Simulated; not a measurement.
Born–Oppenheimer molecular dynamics of Cl₂H₂OSn (6 atoms, charge 0, multiplicity 1). It starts at the highest image of a converged band. Of that band: Neighbouring images differ by up to 1.8 eV, so the band resolves the path poorly. A vibrational analysis at the climbing image gives one clearly imaginary mode, 1017i cm⁻¹: a first-order saddle point.

Theory: RKS PBE/def2-SVP.

* ensemble: NVE (velocity Verlet)
* time step: 0.5 fs
* steps asked: 200
* starting velocities drawn for: 100 K
* seed: 8009

Frames 2.5 fs apart, positions in Å, forces in eV/Å.

Velocities at 30 fs (Å/ps):

```
Sn -3.72 0.27 1.23
H 161.37 33.55 69.43
O 15.10 -4.86 -2.17
H 10.45 23.81 -27.16
Cl 0.68 2.56 -2.41
Cl 0.07 -2.90 -1.94
```

```xyz
6
Properties=species:S:1:pos:R:3:forces:R:3 time_fs=30 energy_less_start_eV=-2.074 T=4058
Sn -0.250 0.066 0.409 -0.78 0.07 1.37
H 2.745 -0.012 1.308 1.09 -0.01 1.59
O 2.180 -0.031 0.556 -0.68 -0.15 -2.06
H 2.543 -0.694 -0.065 0.20 0.01 0.09
Cl -0.796 1.937 -0.995 0.02 0.29 -0.57
Cl -0.893 -1.972 -0.742 0.14 -0.20 -0.42
6
Properties=species:S:1:pos:R:3:forces:R:3 time_fs=32.5 energy_less_start_eV=-1.109 T=2251
Sn -0.260 0.066 0.412 -0.37 0.00 1.10
H 3.103 0.064 1.431 -3.74 -0.63 -3.93
O 2.221 -0.043 0.553 3.47 0.70 3.59
H 2.581 -0.639 -0.132 0.52 -0.19 0.04
Cl -0.794 1.943 -1.002 0.01 0.19 -0.47
Cl -0.893 -1.980 -0.747 0.12 -0.08 -0.33
6
Properties=species:S:1:pos:R:3:forces:R:3 time_fs=35 energy_less_start_eV=-1.088 T=2210
Sn -0.269 0.067 0.416 -0.20 -0.03 0.88
H 3.252 0.105 1.336 -4.17 -0.76 -3.45
O 2.275 -0.052 0.562 4.18 0.28 2.50
H 2.645 -0.590 -0.193 0.06 0.39 0.69
Cl -0.793 1.950 -1.009 0.02 0.09 -0.37
Cl -0.892 -1.987 -0.753 0.12 0.04 -0.25
6
Properties=species:S:1:pos:R:3:forces:R:3 time_fs=37.5 energy_less_start_eV=-2.116 T=4143
Sn -0.279 0.068 0.421 -0.26 -0.04 0.74
H 3.164 0.105 1.048 0.54 0.44 0.88
O 2.343 -0.061 0.580 0.07 -0.77 -1.46
H 2.712 -0.523 -0.218 -0.53 0.22 0.34
Cl -0.791 1.957 -1.017 0.04 -0.01 -0.29
Cl -0.891 -1.995 -0.759 0.14 0.14 -0.19
6
Properties=species:S:1:pos:R:3:forces:R:3 time_fs=40 energy_less_start_eV=-1.705 T=3353
Sn -0.289 0.068 0.426 -0.22 -0.05 0.52
H 3.215 0.163 0.843 5.76 2.54 3.25
O 2.405 -0.074 0.591 -4.96 -1.89 -2.30
H 2.749 -0.447 -0.231 -0.78 -0.74 -1.16
Cl -0.789 1.964 -1.025 0.06 -0.11 -0.19
Cl -0.890 -2.002 -0.766 0.15 0.25 -0.11
6
Properties=species:S:1:pos:R:3:forces:R:3 time_fs=42.5 energy_less_start_eV=-1.295 T=2606
Sn -0.299 0.069 0.431 -0.05 -0.05 0.29
H 3.557 0.339 0.828 -4.82 -1.52 -0.53
O 2.451 -0.092 0.593 5.14 1.64 0.36
H 2.742 -0.406 -0.296 -0.49 -0.21 0.00
Cl -0.787 1.971 -1.034 0.07 -0.23 -0.08
Cl -0.889 -2.009 -0.772 0.15 0.36 -0.03
6
Properties=species:S:1:pos:R:3:forces:R:3 time_fs=45 energy_less_start_eV=-0.959 T=1960
Sn -0.309 0.070 0.436 0.01 -0.05 0.13
H 3.648 0.438 0.793 -4.97 -2.18 -0.73
O 2.514 -0.105 0.595 4.97 1.86 -0.65
H 2.705 -0.379 -0.362 -0.27 0.24 1.21
Cl -0.785 1.978 -1.043 0.09 -0.32 0.01
Cl -0.888 -2.015 -0.779 0.17 0.46 0.03
6
Properties=species:S:1:pos:R:3:forces:R:3 time_fs=47.5 energy_less_start_eV=-2.064 T=4057
Sn -0.319 0.070 0.441 -0.08 -0.05 0.04
H 3.452 0.412 0.718 -1.35 -0.60 -0.04
O 2.595 -0.112 0.596 1.07 0.52 -0.67
H 2.653 -0.341 -0.366 0.05 -0.01 0.51
Cl -0.783 1.984 -1.052 0.12 -0.40 0.07
Cl -0.886 -2.020 -0.786 0.19 0.53 0.08
6
Properties=species:S:1:pos:R:3:forces:R:3 time_fs=50 energy_less_start_eV=-1.407 T=2806
Sn -0.329 0.071 0.447 -0.13 -0.07 -0.09
H 3.287 0.445 0.653 8.07 7.68 0.98
O 2.674 -0.122 0.593 -8.36 -7.38 -0.24
H 2.602 -0.305 -0.343 0.07 -0.37 -0.95
Cl -0.781 1.989 -1.061 0.14 -0.48 0.15
Cl -0.884 -2.025 -0.792 0.21 0.61 0.14
6
Properties=species:S:1:pos:R:3:forces:R:3 time_fs=52.5 energy_less_start_eV=-1.408 T=2824
Sn -0.339 0.071 0.452 -0.08 -0.08 -0.21
H 3.458 0.773 0.632 -3.25 -3.90 -0.49
O 2.730 -0.150 0.590 2.48 3.65 0.47
H 2.557 -0.284 -0.364 0.48 0.19 -0.18
Cl -0.778 1.994 -1.069 0.16 -0.54 0.22
Cl -0.881 -2.028 -0.799 0.22 0.68 0.19
6
Properties=species:S:1:pos:R:3:forces:R:3 time_fs=55 energy_less_start_eV=-0.808 T=1668
Sn -0.349 0.072 0.457 -0.08 -0.09 -0.33
H 3.477 0.913 0.589 -3.13 -4.67 -0.26
O 2.793 -0.167 0.587 2.04 4.33 -1.19
H 2.541 -0.255 -0.395 0.78 0.31 1.25
Cl -0.775 1.997 -1.077 0.17 -0.61 0.28
Cl -0.879 -2.031 -0.805 0.22 0.73 0.24
6
Properties=species:S:1:pos:R:3:forces:R:3 time_fs=57.5 energy_less_start_eV=-1.850 T=3654
Sn -0.360 0.072 0.462 -0.12 -0.12 -0.44
H 3.315 0.781 0.531 -1.14 -2.40 0.40
O 2.863 -0.168 0.581 0.60 2.72 -0.88
H 2.567 -0.211 -0.362 0.27 -0.33 0.30
Cl -0.772 2.000 -1.085 0.18 -0.66 0.34
Cl -0.875 -2.032 -0.810 0.22 0.79 0.29
```

Of the whole run (100 fs, mean temperature of the second half 2445 K): The conserved energy wandered by up to 5.1 meV per atom (net 4.0 meV per atom), which is poor conservation. The kinetic energy rose, since the run started high on the potential surface and went downhill. It ends in pieces (Cl2Sn + H2O), so much of that is their flight and rotation, not heat. A run of 0.1 ps of so small a system gives no equilibrium averages. The orbitals stay closed-shell, which can raise the energy where a bond breaks towards radicals; this wasn't checked here.

The run took 4.7 min on 2 threads of Arm Neoverse V1 (shared host), peak memory 0.12 GiB.
